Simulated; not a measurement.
Values are calculated unless marked as measured or tabulated.
Species: Bk LX. Configuration: [Kr] 4d2 (the NIST ground configuration). Level of theory: scalar-relativistic Kohn-Sham, PBE, spin-unpolarised, spherical densities, point nucleus (a radial shooting solver on a logarithmic mesh with Libxc functionals).

Normalised radial functions P(r) = r R(r), r in bohr:

r,3s,4s,5s
0.001257,0.7680,0.4418,0.2916
0.001611,0.8736,0.5023,0.3315
0.002081,0.9832,0.5648,0.3726
0.002688,1.0840,0.6221,0.4102
0.003444,1.1596,0.6644,0.4379
0.004449,1.1947,0.6828,0.4496
0.005701,1.1611,0.6610,0.4346
0.007364,1.0241,0.5785,0.3793
0.009513,0.7494,0.4158,0.2707
0.01219,0.3301,0.1695,0.1069
0.01575,-0.2535,-0.1701,-0.1182
0.02018,-0.9027,-0.5420,-0.3632
0.02607,-1.5118,-0.8772,-0.5805
0.03367,-1.8215,-1.0151,-0.6613
0.04315,-1.5827,-0.8071,-0.5070
0.05574,-0.6341,-0.1714,-0.0676
0.072,0.8631,0.7234,0.5235
0.09226,2.3050,1.3810,0.9024
0.1192,3.0734,1.2515,0.6772
0.1527,2.7770,0.1364,-0.1992
0.1973,1.7448,-1.4366,-1.1168
0.2548,0.7326,-2.3097,-0.9773
0.3266,0.1996,-1.9568,0.3705
0.4218,0.0289,-0.9706,1.7042
0.5449,0.0020,-0.2685,1.6697
0.6983,0.0001,-0.0395,0.7888
0.902,0.0000,-0.0023,0.1704
1.156,0.0000,-0.0001,0.0164
1.493,0.0000,0.0000,0.0005

3s: eigenvalue -9754.7 eV, 2 radial nodes at r = 0.0142, 0.0626 bohr, <r> = 0.135 bohr, 90 % of the charge inside 0.198 bohr. 4s: eigenvalue -4591.6 eV, 3 radial nodes at r = 0.0139, 0.0587, 0.156 bohr, <r> = 0.270 bohr, 90 % of the charge inside 0.382 bohr. 5s (empty): eigenvalue -2654.8 eV, 4 radial nodes at r = 0.0139, 0.0575, 0.146, 0.308 bohr, <r> = 0.460 bohr, 90 % of the charge inside 0.637 bohr.

Run time: the calculation behind this took 0.11 s on one thread (processor not recorded).
